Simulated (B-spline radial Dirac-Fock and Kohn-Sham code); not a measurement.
## Ionisation cross sections of Si⁺ by electron impact

System: Si⁺ in the configuration 1s2 2s2 2p6 3s2 3p1.

Calculated with a radial atomic solver, using the relativistic binary-encounter-Bethe (RBEB) model with Dirac-Fock orbital kinetic energies; direct ionisation only. For shells bound by less than 100 eV the term U + B of the denominator is divided by n when n is 3 or more, and by 2 for n = 1, 2 in singly charged ions. Excitation-autoionisation and multiple ionisation are left out; it is a semi-empirical estimate, least reliable for totals near the maximum.

Orbital inputs (open shells are filled statistically over j, and the NIST value is set on the highest orbital of the configuration average):

| subshell | N | B (eV) | source of B | U (eV) |
| --- | --- | --- | --- | --- |
| 1s | 2 | 1887.2 | Dirac-Fock −ε | 2529.6 |
| 2s | 2 | 177.9 | Dirac-Fock −ε | 364.8 |
| 2p1/2 | 2 | 125.8 | Dirac-Fock −ε | 334.9 |
| 2p3/2 | 4 | 125.2 | Dirac-Fock −ε | 331.9 |
| 3s | 2 | 22.87 | Dirac-Fock −ε | 42.71 |
| 3p1/2 | 0.33 | 16.38 | NIST ionisation energy + computed splitting | 32.23 |
| 3p3/2 | 0.67 | 16.35 | NIST ionisation energy | 32.07 |

| T (eV) | total (b) | K shell (b) | L shell (b) | M shell (b) |
| --- | --- | --- | --- | --- |
| 20 | 1.38e+07 | – | – | 1.38e+07 |
| 30 | 5.86e+07 | – | – | 5.86e+07 |
| 40 | 8.79e+07 | – | – | 8.79e+07 |
| 50 | 1.02e+08 | – | – | 1.02e+08 |
| 70 | 1.10e+08 | – | – | 1.10e+08 |
| 100 | 1.06e+08 | – | – | 1.06e+08 |
| 150 | 9.32e+07 | – | 561000 | 9.27e+07 |
| 200 | 8.25e+07 | – | 1.65e+06 | 8.09e+07 |
| 300 | 6.72e+07 | – | 3.15e+06 | 6.41e+07 |
| 500 | 4.98e+07 | – | 4.22e+06 | 4.56e+07 |
| 1000 | 3.14e+07 | – | 4.23e+06 | 2.72e+07 |
| 2000 | 1.89e+07 | 335 | 3.29e+06 | 1.56e+07 |
| 3000 | 1.38e+07 | 3080 | 2.64e+06 | 1.12e+07 |
| 5000 | 9.21e+06 | 5670 | 1.91e+06 | 7.30e+06 |
| 10000 | 5.22e+06 | 6520 | 1.16e+06 | 4.06e+06 |
| 15000 | 3.74e+06 | 6020 | 852000 | 2.88e+06 |
| 20000 | 2.95e+06 | 5450 | 683000 | 2.26e+06 |
| 30000 | 2.12e+06 | 4550 | 499000 | 1.62e+06 |
| 50000 | 1.42e+06 | 3470 | 339000 | 1.08e+06 |
| 100000 | 861000 | 2360 | 209000 | 650000 |
| 200000 | 568000 | 1680 | 140000 | 427000 |
| 300000 | 472000 | 1440 | 117000 | 354000 |
| 1e+06 | 362000 | 1200 | 90900 | 270000 |

On this grid the total peaks at 70 eV with 1.10 × 10⁻¹⁶ cm², about 4.3 times the lowest threshold.
